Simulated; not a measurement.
Reactions of C₃H₆FN (`CC(F)C=N`).

Program: an electronic-structure code. Geometries: PBE0-D4/def2-TZVP. ΔE: electronic, gas phase. CCSD(T)/CBS is the MP2 limit (def2-TZVPP, def2-QZVPP) plus CCSD(T) − MP2 in def2-TZVPP, frozen cores. This one scheme is used for every species. Triplets are unrestricted, without spin–orbit coupling. Each species was taken in one conformer, which may not be the lowest.

| reaction | CCSD/CBS(def2) (eV) |
| --- | --- |
| `CC(F)C=N` → `[CH]F` + `CC=N` | 3.94 |
| `CC(F)C=N` + `O[Si]([SiH3])(Cl)Cl` → `CO[Si]([SiH3])(Cl)Cl` + `N=CCF` | 0.71 |
| `CC(F)C=N` → `[CH2]` (triplet) + `N=CCF` | 4.59 |
| `CC(F)C=N` + HCl → `CC(Cl)C=N` + H–F | -0.19 |
| `CC(F)C=N` + CH₄ → `CC(C)C=N` + H–F | -0.29 |
| `CC(F)C=N` + CH₃NH₂ → `CNC=N` + `CCF` | -0.21 |

(1) Give the CCSD(T)/CBS values in the same order. (An estimate is asked.)

Largest T1 diagnostic: 0.018, for `[CH]F`.

Answers

(1) Computed: 3.97, 0.72, 4.71, -0.23, -0.31, -0.21 eV.

Wall-clock times of runs on species here: PBE0-D4/def2-TZVP vibrational analysis (11 runs), 1.2 s to 1.8 min each. They ran on 2 to 4 threads of various AMD EPYC, Arm Neoverse and Intel Xeon processors (where recorded). Some shared hosts; development build.
